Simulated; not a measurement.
Species: Rn XXIV. Configuration: [Kr] 4d10 4f14 5s2 5p1. All-electron calculation, Dirac Kohn-Sham, PBE, spin-unpolarised, spherical densities, point nucleus; open shells are shared between the two j in proportion to 2j + 1. Program: a radial shooting solver on a logarithmic mesh with Libxc functionals.

Unscreened Slater integrals over Kohn-Sham orbitals (cm^-1). Large and small components are both included.

F0(5p3/2,5p3/2): 251910
F2(5p3/2,5p3/2): 136110
F0(5p3/2,5p1/2): 260320
G2(5p3/2,5p1/2): 135480
F0(5p3/2,5s1/2): 263630
G1(5p3/2,5s1/2): 173260
F0(5p3/2,4f7/2): 307200
F2(5p3/2,4f7/2): 101370
G2(5p3/2,4f7/2): 32105
G4(5p3/2,4f7/2): 29786
F0(5p1/2,5p1/2): 270230
F0(5p1/2,5s1/2): 274100
G1(5p1/2,5s1/2): 189940
F0(5p1/2,4f7/2): 325150
G4(5p1/2,4f7/2): 36188
F0(5s1/2,5s1/2): 278210
F0(5s1/2,4f7/2): 332430
G3(5s1/2,4f7/2): 41148
F0(4f7/2,4f7/2): 504890
F2(4f7/2,4f7/2): 260010
F4(4f7/2,4f7/2): 167770
F6(4f7/2,4f7/2): 122120

Cost: the run behind this took 0.19 s of wall time on one thread (processor not recorded).
